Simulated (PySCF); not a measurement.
**NMR parameters of GeI2H2**

GeI2H2, GeH2I2, point group C2v.

Geometry:
```json
{"atom": "Ge1", "x (Å)": "-0.176", "y (Å)": "-0.018", "z (Å)": "-0.148"}
{"atom": "I2", "x (Å)": "-0.195", "y (Å)": "-0.060", "z (Å)": "2.362"}
{"atom": "I3", "x (Å)": "2.177", "y (Å)": "-0.027", "z (Å)": "-1.024"}
{"atom": "H4", "x (Å)": "-0.853", "y (Å)": "1.281", "z (Å)": "-0.605"}
{"atom": "H5", "x (Å)": "-0.878", "y (Å)": "-1.287", "z (Å)": "-0.647"}
```

GIAO calculations in PySCF on the PBE0-D3(BJ)/def2-SVP structure: isolated species, scalar relativity only through the core potential, equivalent atoms averaged; basis pcSseg-1 (pcSseg-2 on Ge, def2-TZVP on I).

Task: Give the isotropic shieldings (ppm) with B3LYP, PBE, PBE0.

Result: 
```json
{"atoms": "Ge1", "environment": "germanium bonded to 2 I, 2 H", "B3LYP": "1270", "PBE": "1246", "PBE0": "1326"}
{"atoms": "H4/H5", "environment": "hydrogen on a germanium bonded to 2 I", "B3LYP": "24.84", "PBE": "24.32", "PBE0": "24.73"}
{"atoms": "HOMO–LUMO gap (eV)", "environment": "–", "B3LYP": "5.21", "PBE": "3.82", "PBE0": "5.72"}
```

Task: And the chemical shifts, against references computed in the same way?

Result: 
```json
{"atoms": "H4/H5", "nucleus, reference": "¹H, TMS", "B3LYP": "6.54", "PBE": "6.87", "PBE0": "6.54"}
```

Task: Which part of the shielding of Ge1 depends on the functional?

Result: Diamagnetic: B3LYP 2754, PBE 2754, PBE0 2754 ppm; paramagnetic: B3LYP -1484, PBE -1509, PBE0 -1428 ppm. The diamagnetic part, set mainly by inner electrons, hardly moves; the paramagnetic part goes with low-lying magnetically allowed excitations and carries the spread.

I is described by an effective core potential, so it has no shielding of its own here; spin–orbit effects on the atoms bonded to it, which can be large, are absent, and the values of these neighbours are rough. Relativistic effects, spin–orbit coupling among them, are left out; they matter for Ge and for the light atoms bonded to it.

Run times: 3 timed runs behind this (inputs of 5 atoms) took 18 to 26 s of wall time each, on one thread of Arm Neoverse V1. The hosts were shared with other jobs.
